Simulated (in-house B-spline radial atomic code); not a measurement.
# Response and correlation of the flerovium ion Fl⁵²⁺

Closed shell [Kr] 4d10 4f14 5s2. Computed with an all-electron radial atomic-structure program (B-spline basis): Dirac-Hartree-Fock, relativistic RPA (time-dependent Dirac-Hartree-Fock) for the response and second-order many-body perturbation theory for correlation, no-pair Dirac-Coulomb Hamiltonian, finite nucleus.

The configuration is carried over from the isoelectronic series.

Command:
```bash
python run_mb.py task.json out
```
Settings (nuclear radius in fm, box in bohr, cutoff in hartree):
```
basis_form          2
Z                   114
core_configuration  [Kr] 4d10 4f14 5s2
rms_radius          6.10357
mass_number         290
speed_of_light      137.036
box_radius          1.878
lmax                7
intervals           55
virtual_cutoff      324900.0
```

Run time, properties included: 13 s on 1 thread of AMD EPYC 7R43 64-Core Processor, with other jobs on the host.

```tsv
multipole (bohr³, bohr⁵, bohr⁷)	uncoupled	coupled RPA
dipole	0.027826	0.027895
quadrupole	0.0019469	?
octupole	0.00028916	0.00030014
```

Problem. What is the coupled quadrupole polarisability?

Solution. 0.0020001 atomic units, +3 % against the uncoupled value.

Problem. Which subshells carry the dipole polarisability?

Solution. 5s1/2 80.4 %, 4f7/2 8.2 %, 4f5/2 5.9 %.

Problem. What does the dipole shielding factor come to?

Solution. The dipole shielding factor is 0.532, against the exact N/Z = 62/114 = 0.544 of the non-relativistic theorem.

Dipole polarisability at imaginary frequency:

```csv
u (Eh),α(iu) (bohr³)
0,0.02789
7.72,0.01641
19.3,0.01036
38.6,0.006503
57.9,0.004577
77.2,0.003375
116,0.002016
154,0.001338
193,0.0009425
270,0.0005434
386,0.0002934
579,0.0001414
772,8.292e-05
1160,3.824e-05
1930,1.423e-05
3860,3.623e-06
```

Problem. What dispersion coefficients follow for two such ions (the dispersion part alone)?

Solution. C6 = (3/π)∫α(iu)²du = 0.008077 hartree·bohr⁶ and C8 = 0.004415 hartree·bohr⁸.

Lowest J = 1 odd-parity excitations:

| energy (eV) | oscillator strength | leading channel | weight |
| --- | --- | --- | --- |
| 111.64 | 0.212 | 5s1/2 → p1/2 | 0.998 |
| 436.01 | 2.08 | 5s1/2 → p3/2 | 0.998 |
| 1054.2 | 0.149 | 4f5/2 → d3/2 | 0.9 |
| 1068 | 0.604 | 4f7/2 → d5/2 | 0.901 |
| 1093.4 | 0.23 | 5s1/2 → p1/2 | 0.998 |
| 1106 | 0.0355 | 4f5/2 → d5/2 | 0.991 |
| 1204.9 | 0.513 | 4d3/2 → p1/2 | 0.994 |
| 1249.1 | 0.00669 | 5s1/2 → p3/2 | 0.999 |

Second-order correlation energy by the highest angular momentum of the excited pair (hartree): s -0.06244, p -0.4016, d -0.7396, f -1.211, g -1.317, h -0.4597, i -0.2136, k -0.1072.

Problem. What is the second-order correlation energy at the partial-wave limit?

Solution. The listed waves sum to -4.5113 hartree; extrapolating the increments as (l + 1/2)⁻⁴ gives -4.7304 hartree, -2.08 eV per electron.
